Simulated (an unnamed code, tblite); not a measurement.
Removing and adding an electron: trans-Sn(SMe2)2F4 (C₄H₁₂F₄S₂Sn). Total charge 0; singlet. Geometry: PBE-D4/def2-SVP. The unnamed code, gas phase; energy differences of separate SCF runs; the oxidised species was run as a doublet alone; the reduced species was run as a doublet alone.

Cartesian coordinates in Å:
```
Sn 0.002 -0.003 0.001
S -1.184 -2.165 -0.970
C -1.364 -3.002 0.643
C 0.347 -2.929 -1.605
H -0.398 -2.933 1.178
H -1.690 -4.047 0.483
H -2.126 -2.426 1.202
H 1.118 -2.869 -0.813
H 0.139 -3.970 -1.918
H 0.664 -2.308 -2.463
S 1.179 2.164 0.971
C -0.352 2.933 1.602
C 1.367 3.001 -0.641
H -1.120 2.875 0.807
H -0.141 3.973 1.917
H -0.674 2.312 2.458
H 0.402 2.935 -1.179
H 1.694 4.046 -0.479
H 2.129 2.424 -1.197
F -1.236 1.280 -0.904
F 1.240 -1.285 0.905
F 1.208 0.047 -1.581
F -1.206 -0.053 1.581
```

In the def2 sets Sn takes a core potential; there is no spin–orbit coupling. The xTB rows come from tblite.

```csv
level,−HOMO (eV),vertical IE (eV),−LUMO (eV),vertical EA (eV),HOMO–LUMO gap (eV),IE − EA (eV),remarks
GFN1-xTB,12.32,14.69,9.80,7.21,2.52,7.49,–
GFN2-xTB,11.23,13.39,9.05,6.71,2.18,6.68,–
PBE-D4/def2-SVP,6.75,–,2.29,-0.27,4.46,–,HOMO above zero (-1 doublet)
```

Question: Estimate the rows for HF/def2-SVP, PBE0-D4/def2-SVP.

Answer: 
```
           level  −HOMO (eV)  vertical IE (eV)  −LUMO (eV)  vertical EA (eV)  HOMO–LUMO gap (eV)  IE − EA (eV)                       remarks
     HF/def2-SVP           –              9.95           –             -1.43                   –         11.38  HOMO above zero (-1 doublet)
PBE0-D4/def2-SVP        8.12             10.09        1.48             -0.26                6.63         10.34  HOMO above zero (-1 doublet)
```

Run but left out: PBE-D4/def2-SVP (charge +1 doublet: an occupied level 0.24 eV above an empty one).   A HOMO above zero means that the electron is unbound at that level or that self-interaction error raises the level; the energy of removing that electron tells which. Raw xTB energy differences between charge states are shifted by several eV; the methods need an empirical correction for them. Sets without diffuse functions give affinities that are too small. A negative affinity means that the extra electron isn't bound; its size then hangs on the basis.

Run times (inputs of 23 atoms), wall time on Arm Neoverse V2: PBE-D4/def2-SVP single point in the unnamed code (2 runs), 3.9 to 8.5 s each on 4 threads; PBE0-D4/def2-SVP single point in the unnamed code (3 runs), 6 to 19 s each on 4 threads. The times give a sense of scale, and aren't a controlled comparison. The hosts were shared, and the unnamed code was a development build.
